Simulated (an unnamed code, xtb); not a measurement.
One start, two levels: C2H8FSi2 (charge +1), drawn as [CH2+][Si@@H](F)C[SiH3].

```xyz
13

Si    -0.2448    -1.2368     1.3416
F      1.6661     1.5650    -1.6698
C     -1.1582     1.1278    -1.3316
Si     0.5394     0.4508    -1.0934
C      0.8589     0.1373     0.7216
H      0.0018    -2.4569     0.5586
H      0.0524    -1.4966     2.7577
H     -1.6544    -0.8409     1.2068
H     -1.2933     2.1074    -1.7763
H     -2.0221     0.5459    -1.0305
H      0.6767    -0.8073    -1.8422
H      1.9189    -0.1590     0.8590
H      0.6585     1.0633     1.2986
```
Charge +1, spin multiplicity 1.

With GFN2-xTB in xtb 6.7.1 the first stationary point (minimum) lies 383.2 kJ/mol below the start; it rearranges (lost Si1–H6, Si4–C5; formed Si1–F2, C3–C5, Si4–H6), SMILES C1C[SiH2][F+][SiH2]1; point group C2.

What does PBE-D3(BJ)/def2-TZVP, restricted as run in the unnamed code give from the same start?

A different structure: the first stationary point (minimum) lies 202.6 kJ/mol below the start; it rearranges (formed C3–C5); point group C1.
Bonds (Å): Si1–C5 1.957, Si1–H6 1.487, Si1–H7 1.486, Si1–H8 1.487, F2–Si4 1.576, C3–Si4 1.796, C3–C5 1.581, C3–H9 1.095, C3–H10 1.095, Si4–C5 2.196, Si4–H11 1.476, C5–H12 1.106, C5–H13 1.110; angles (°): C5–Si1–H6 104.4, C5–Si1–H7 106.6, C5–Si1–H8 104.9, H6–Si1–H7 113.6, H6–Si1–H8 112.7, H7–Si1–H8 113.6, Si4–C3–C5 80.8, Si4–C3–H9 116.4, Si4–C3–H10 117.6, C5–C3–H9 113.3, C5–C3–H10 112.8, H9–C3–H10 112.3, F2–Si4–C3 119.6, F2–Si4–C5 111.1 (the first ones only). PBE-D3(BJ): Another start of this set ends 129.2 kJ/mol lower at this level (bonds 5 C–H, 3 C–Si, 1 F–Si, 4 H–Si, 1 Si–Si; C1). Bonds are judged by distance (1.2 times the sum of covalent radii, 1.32 for bridging hydrogen, 1.5 where pieces are held stiffly; atoms across a flat four-ring of two O, N, S or halogen bridges, and doubly bridged s-block atoms, are not joined).
